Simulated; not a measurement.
C4H13N2Si (SMILES CC(C)(C)N[SiH2][NH]), doublet, geometry from GFN2-xTB; SVWN5/STO-3G.

Here is a job for the program.
Input:
```yaml
crystal:
  periodic: [false, false, false]
  atoms:
    - {symbol: C, position_ang: [-1.43929946, -0.60210120, -1.25874826]}
    - {symbol: C, position_ang: [-1.11452609, 0.20299093, -0.00210525]}
    - {symbol: C, position_ang: [-1.97587689, 1.47610705, 0.02691534]}
    - {symbol: C, position_ang: [-1.42085974, -0.63418313, 1.25117763]}
    - {symbol: N, position_ang: [0.26488671, 0.60490912, -0.02862849]}
    - {symbol: Si, position_ang: [1.65063037, -0.40958775, -0.38545330]}
    - {symbol: N, position_ang: [2.72299624, -0.15477223, 0.86701315]}
    - {symbol: H, position_ang: [-1.14453952, -0.04278405, -2.14260525]}
    - {symbol: H, position_ang: [-0.90836043, -1.54938180, -1.25735933]}
    - {symbol: H, position_ang: [-2.50650997, -0.80396194, -1.30865345]}
    - {symbol: H, position_ang: [-3.03191333, 1.21875563, 0.02313012]}
    - {symbol: H, position_ang: [-1.76524936, 2.05933086, 0.92126911]}
    - {symbol: H, position_ang: [-1.76120123, 2.08994003, -0.84471760]}
    - {symbol: H, position_ang: [-0.80785869, -1.53149875, 1.25260894]}
    - {symbol: H, position_ang: [-2.47017268, -0.91815535, 1.27051360]}
    - {symbol: H, position_ang: [-1.19386753, -0.06451951, 2.14963564]}
    - {symbol: H, position_ang: [0.45383763, 1.28877014, 0.69041255]}
    - {symbol: H, position_ang: [1.23426674, -1.81697012, -0.24123353]}
    - {symbol: H, position_ang: [1.90490639, -0.13726150, -1.80647459]}
    - {symbol: H, position_ang: [3.67602941, 0.13412487, 0.71769085]}
basis:
  gaussian:
    orbitals: STO-3G
hamiltonian:
  xc: {name: SVWN5}
magnetization: {spin_polarized: true, initial_magnetization: 1}
```

The log (banner, timings and long lists left out):

```
Functional definition: SVWN5
707 factors; integrals over basis functions are off by at most 3.7e-5 eV
mean field evaluation 1: about -14929.5069 eV, gradient 2.7e1 eV
mean field evaluation 2: about -14872.1384 eV, gradient 9.8e1 eV
mean field evaluation 4: about -14935.2137 eV, gradient 4.4e0 eV
mean field evaluation 8: about -14935.3703 eV, gradient 3.3e-1 eV
mean field evaluation 16: about -14935.1935 eV, gradient 8.5e-5 eV
mean field -14935.19349975 eV, -548.8582376781 hartree, gradient 8.5e-5 eV, S^2 0.752415; 1 other end points of the search recorded, 0 dependent functions left out
reference -14935.19352885 eV, -548.8582387474 hartree; 33, 32 occupied and 19, 20 virtual orbitals, 707 factors
Total energy: -14935.19352885 eV, -548.8582387474 hartree
```
